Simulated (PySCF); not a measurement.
C₈H₁₉P.
Geometry (PBE0-D3(BJ)/def2-SVP, Å), atoms numbered from 1 in this order:
```xyz
28
C8H19P angstrom
C     -3.756    0.940   -1.167
C     -2.758   -0.193   -0.993
C     -1.903   -0.054    0.261
C     -0.888   -1.178    0.452
P      0.456   -1.225   -0.838
C      1.393   -2.688   -0.202
C      1.530    0.146   -0.188
C      2.802    0.366   -0.998
C      3.643    1.524   -0.482
H     -4.449    1.000   -0.312
H     -3.245    1.913   -1.243
H     -4.361    0.812   -2.077
H     -2.098   -0.253   -1.875
H     -3.292   -1.160   -0.955
H     -1.384    0.922    0.241
H     -2.562   -0.014    1.146
H     -0.424   -1.119    1.452
H     -1.403   -2.154    0.401
H      2.334   -2.802   -0.760
H      1.624   -2.605    0.873
H      0.800   -3.600   -0.368
H      0.919    1.066   -0.209
H      1.773   -0.043    0.874
H      2.533    0.538   -2.054
H      3.409   -0.557   -0.993
H      4.556    1.660   -1.081
H      3.950    1.361    0.563
H      3.079    2.470   -0.514
```

Level: PBE0/pcSseg-1 in PySCF, non-relativistic, on one gas-phase PBE0-D3(BJ)/def2-SVP geometry that isn't relaxed in the solvent. The solvent is an IEF-PCM continuum (Bondi radii, 1.10 Å for H, scaled by 1.2). Specific hydrogen bonds and non-electrostatic terms are outside this model.

Gas phase at PBE0/pcSseg-1: HOMO -6.27 eV, LUMO 1.20 eV, dipole 1.14 D.

Problem. What does the continuum do to the energy, the frontier levels and the dipole at PBE0/pcSseg-1 in dichloromethane and acetone?

Solution. 
```csv
solvent,ε,E(solvent) − E(gas) (kcal/mol),polarisation term (kcal/mol),distortion of the solute (kcal/mol),HOMO (eV),LUMO (eV),dipole (D)
dichloromethane,8.93,-2.41,-2.76,0.35,-6.35,1.28,1.70
acetone,20.49,-2.73,-3.20,0.47,-6.37,1.28,1.80
```

Polarisation term: ½ Σ q·V over the induced surface charges. Distortion: the rise of the solute's own energy as its density leaves the gas-phase optimum. From dichloromethane to acetone the lowering changes by a factor 1.13, Onsager's factor (ε − 1)/(2ε + 1) by 1.10 and ε itself by 2.3.

Problem. Which radius a makes the point-dipole formula ΔE = −[(ε − 1)/(2ε + 1)]·μ²/a³ give the value in acetone, with the gas-phase dipole?

Solution. μ = 0.450 au and |ΔE| = 0.00436 Eh give a = 1.47 Å; the farthest nucleus lies 4.89 Å from the centroid of the nuclei, so such a sphere wouldn't even hold the nuclei. The formula assumes a rigid point dipole at the centre of a sphere.

Problem. Give the dipole vector in the frame of the coordinates (D, pointing from negative to positive charge), gas and acetone.

Solution. Gas (0.31, 0.00, 1.10), solvent (0.42, 0.02, 1.75). Its length changes by +57 % and its direction by 3°.

Problem. Which ESP-fitted charges (PBE0/pcSseg-1) respond most in acetone (means over atoms taken as equivalent)?

Solution. 
```tsv
atoms	environment	gas (e)	solvent (e)	change
P5	phosphine phosphorus	-0.224	-0.310	-0.086
C2	chain CH2 carbon	+0.662	+0.720	+0.058
C3	chain CH2 carbon	-0.305	-0.332	-0.027
C1	methyl carbon	-0.515	-0.538	-0.023
C9	methyl carbon	-0.515	-0.536	-0.021
C6	sp3 carbon bound to phosphorus	-0.545	-0.566	-0.021
```

Cost: 3 timed runs behind this (PBE0/pcSseg-1 NMR shielding; inputs of 28 atoms) needed 46 to 58 s of wall time each, on one thread of Intel Xeon 6975P-C. The hosts were shared with other jobs.
